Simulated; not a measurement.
Ra+, 87 electrons, occupied as [Rn] 7p1 (not the ground configuration).

Method: Dirac Kohn-Sham, PBE, spin-unpolarised, spherical densities, finite nucleus; open shells fill j = l - 1/2 first; Fermi nuclear charge, rms radius 5.7211 fm; computed with a radial shooting solver on a logarithmic mesh with Libxc functionals.

Energy parts (eV):
total: -681330.33
kinetic: 815237.79
electron-nucleus: -1741134.16
Hartree: 256575.82
exchange-correlation: -12009.78

Orbitals (lengths in bohr, moments of r in powers of bohr; <r^-3> diverges for s and p1/2):
orbital	occ.	eigenvalue (eV)	<r^4>	<r^-3>	<r^2>	small-component weight
1s1/2	2	-103906.8	2.478e-07	-	0.0002965	1.15e-01
2s1/2	2	-19083.12	0.00003437	-	0.004399	2.68e-02
2p1/2	2	-18388.26	0.00001988	-	0.003056	2.70e-02
2p3/2	4	-15313.31	0.00003509	30080	0.004227	2.32e-02
3s1/2	2	-4737.782	0.001227	-	0.02844	9.14e-03
3p1/2	2	-4419.224	0.001048	-	0.02565	9.10e-03
3p3/2	4	-3719.304	0.001588	7319	0.03185	8.00e-03
3d3/2	4	-3201.419	0.001019	1296	0.02405	7.89e-03
3d5/2	6	-3056.252	0.001150	1022	0.02571	7.60e-03
4s1/2	2	-1167.043	0.02563	-	0.1335	3.25e-03
4p1/2	2	-1024.958	0.02641	-	0.1340	3.15e-03
4p3/2	4	-846.7867	0.03882	1879	0.1628	2.73e-03
4d3/2	4	-616.7401	0.04217	308.2	0.1647	2.52e-03
4d5/2	6	-583.6371	0.04705	237.0	0.1741	2.42e-03
4f5/2	6	-282.5470	0.05618	56.30	0.1749	2.07e-03
4f7/2	8	-274.3168	0.05936	52.97	0.1799	2.03e-03
5s1/2	2	-247.7426	0.5088	-	0.6003	9.82e-04
5p1/2	2	-194.8372	0.6334	-	0.6631	8.92e-04
5p3/2	4	-155.7701	0.9484	409.3	0.8104	7.52e-04
5d3/2	4	-78.8014	1.846	52.66	1.092	5.66e-04
5d5/2	6	-73.2526	2.098	39.86	1.163	5.36e-04
6s1/2	2	-41.3367	14.26	-	3.139	2.17e-04
6p1/2	2	-27.3073	24.94	-	4.080	1.67e-04
6p3/2	4	-21.5946	40.73	57.90	5.194	1.31e-04
7p1/2	1	-5.6585	1382	-	30.84	2.20e-05
7p3/2	0	-5.0166	1970	6.797	37.08	1.86e-05

The highest occupied level is 7p1/2 at -5.659 eV. The density falls to 0.001 e/bohr^3 at r = 4.82 bohr.

Time and hardware: the calculation behind this took 0.17 s (wall time) on one thread (processor not recorded).
